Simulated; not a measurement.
`BB(C)[SiH2]F` + `Cl[SiH](Cl)I` → `BB(C)I` + `F[SiH2][SiH](Cl)Cl`  (redistribution)

Calculated with an electronic-structure code (gas phase, PBE0-D4/def2-TZVP geometries, no zero-point term in ΔE). CCSD(T)/CBS is the MP2 limit (def2-TZVPP, def2-QZVPP) plus CCSD(T) − MP2 in def2-TZVPP, frozen cores. Functionals use def2-TZVPP. B3LYP here is the variant with VWN-RPA as its local correlation; programs differ in this. Elements past krypton have def2 core potentials. For I outer-core shells are correlated without core-valence functions, which leaves a few kJ/mol of doubt a bond. Each species was taken in one conformer, which may not be the lowest. Close contacts that the SMILES don't draw, and that count in the energies: I···B 2.66 Å in `BB(C)I`.

Problem. Is it downhill or uphill in electronic energy at CCSD(T)/CBS, and by how much? (Estimate.)

Solution. The calculation gave: Downhill: ΔE = -10.2 kJ/mol.

Problem. What do these levels give: B3LYP-D4, r2SCAN, PBE0, B3LYP, CCSD/def2-TZVPP, CCSD(T)/def2-TZVPP? (Best estimate.)

Solution. The program gave: B3LYP-D4 -5.8, r2SCAN -9.6, PBE0 -10.8, B3LYP -6.1, CCSD/def2-TZVPP -8.9, CCSD(T)/def2-TZVPP -13.5 kJ/mol.

Largest T1 diagnostic among the species: 0.013.

From PBE to PBE0 (25 % exact exchange), in def2-TZVPP and without D4, ΔE moves by +3.8 kJ/mol. In def2-TZVPP, CCSD(T) changes the Hartree–Fock value by −18.2 kJ/mol (the triples alone add −4.6 kJ/mol) and MP2 changes it by −18.1 kJ/mol.

Wall-clock times of runs on species here (5 to 12 atoms): PBE0-D4/def2-TZVPP single point (4 runs), 2.2 to 4.3 s each; MP2/def2-QZVPP single point (4 runs), 13 to 21 s each; PBE0-D4/def2-TZVP relaxation (4 runs), 28 to 50 s each; PBE0-D4/def2-TZVP vibrational analysis (3 runs), 73 s to 1.8 min each. They ran on 2 to 4 threads of various Arm Neoverse and Intel Xeon processors (where recorded). Some hosts were shared, and the program was a development build.
